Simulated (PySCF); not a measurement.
Au(CO)(SMe), C₂H₃AuOS (singlet state).
Cartesian coordinates in Å at the PBE0-D3(BJ)/def2-SVP level; atoms count from 1:
```xyz
8
C2H3AuOS angstrom
Au     0.4723   -0.9016    1.0567
C      0.4041   -1.0191    2.9850
O      0.3538   -1.0669    4.1158
S      0.5823   -0.8135   -1.2197
C     -0.3174    0.7171   -1.6465
H     -1.3640    0.6852   -1.3147
H     -0.3034    0.7896   -2.7431
H      0.1723    1.6092   -1.2334
```

The closed-shell ground state was solved at several levels (PySCF, density fitting, gas phase). Atoms past krypton carry effective core potentials; spin–orbit coupling is left out.

| level | basis functions | HOMO (eV) | LUMO (eV) | gap (eV) | dipole (D) |
| --- | --- | --- | --- | --- | --- |
| B3LYP/pcSseg-1 (def2-TZVP on Au) | 130 | -6.05 | -2.49 | 3.56 | 2.78 |
| PBE0/pcSseg-1 (def2-TZVP on Au) | 130 | -6.25 | -2.28 | 3.97 | 3.02 |

Q: Estimate the row for CAM-B3LYP/def2-SVPD, a basis of 149 functions; the other rows only guide the guess.

A: HOMO -7.45 eV, LUMO -1.30 eV, gap 6.15 eV, dipole 3.18 D.

Q: Over all these levels, which gives the widest orbital gap and which the narrowest?

A: CAM-B3LYP/def2-SVPD (range-separated hybrid) has the widest, 6.15 eV, and B3LYP/pcSseg-1 (def2-TZVP on Au) (global hybrid, 20 % exact exchange) the narrowest, 3.56 eV. Functional and basis both differ between the two, so the spread mixes both effects.

Q: How far do the dipole and the HOMO energy spread over the levels?

A: The dipole runs from 2.78 to 3.18 D (mean 2.99 D) and the HOMO from -7.45 to -6.05 eV.

Wall times with 8 atoms in the input: B3LYP/pcSseg-1 Au:def2-TZVP NMR shielding, 7.6 s; PBE0/pcSseg-1 Au:def2-TZVP NMR shielding, 7.8 s; TDDFT CAM-B3LYP/def2-SVPD, 31 s. They ran on one thread (processor not recorded). The times give a sense of scale, and aren't a controlled comparison.
